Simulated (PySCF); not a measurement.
C7H11FO.
SMILES with atom numbers: `[OH:1][CH2:2][C@@H:3]1[C@H:4]2[CH2:5][C@H:6]([CH2:7]2)[C@H:8]1[F:9]` (hydrogens: H10 on O1; H11, H12 on C2; H13 on C3; H14 on C4; H15, H16 on C5; H17 on C6; H18, H19 on C7; H20 on C8)

Structure optimised with GFN2-xTB, isolated species.

Problem. What internal coordinates does the optimisation give?

Solution. 
```csv
bond,length (bohr)
O1–C2,2.656
C2–C3,2.890
C3–C4,2.900
C4–C5,2.907
C5–C6,2.906
C6–C7,2.901
C6–C8,2.889
C8–F9,2.607
C3–C8,2.923
C4–C7,2.907
O1–H10,1.822
C2–H11,2.063
C2–H12,2.080
C3–H13,2.070
C4–H14,2.052
C5–H15,2.055
C5–H16,2.053
C6–H17,2.051
C7–H18,2.053
C7–H19,2.055
C8–H20,2.067
```

A selection of angles:
```csv
angle,degrees
O1–C2–C3,112.6
C2–C3–C4,115.4
C2–C3–C8,114.3
C4–C3–C8,98.3
C3–C4–C5,101.0
C3–C4–C7,102.5
C5–C4–C7,86.5
C4–C5–C6,82.6
C5–C6–C7,86.6
C5–C6–C8,101.5
C7–C6–C8,100.8
C4–C7–C6,82.7
C6–C8–F9,112.1
C3–C8–C6,99.9
C3–C8–F9,111.4
H10–O1–C2,109.0
```

Torsions: O1–C2–C3–C4 165° (antiperiplanar); C2–C3–C4–C5 -168° (antiperiplanar); C3–C4–C5–C6 68° (synclinal); C4–C5–C6–C7 34° (synclinal); C5–C6–C7–C4 -34° (synclinal); C5–C6–C8–F9 -75° (synclinal); C2–C3–C8–C6 125° (anticlinal); C3–C4–C7–C6 -66° (synclinal); H10–O1–C2–C3 52° (synclinal).

The 5-membered ring C3–C4–C5–C6–C8 has internal angles of 82.6° to 101.5° (sum 483°, against 540° for a flat polygon); it is puckered, 0.33 Å rms from its mean plane, widest ring torsion 68°. The 5-membered ring C3–C4–C7–C6–C8 has internal angles of 82.7° to 102.5°; it is puckered, 0.32 Å rms from its mean plane, widest ring torsion 67°. The 4-membered ring C4–C5–C6–C7 has internal angles of 82.6° to 86.6° (sum 338°, against 360° for a flat polygon); it is puckered, 0.24 Å rms from its mean plane, widest ring torsion 34°. Of the pairs four or more bonds apart, H11···H19 is among the closest relative to their van der Waals radii: 2.20 Å, 92 % of the sum of Bondi's values.

Point group: C1 (no symmetry element, even within 0.4 Å). No GFN2-xTB frequencies stand behind this structure, so it isn't proved a minimum. One conformer, not necessarily the lowest (H–O1–C2–C3 52°, O1–C2–C3–C4 165°).

These are computed values.

Run time: the PBE0/pcSseg-1 NMR shielding run behind this (20 atoms in its input) needed 38 s (wall time) on one thread (processor not recorded).
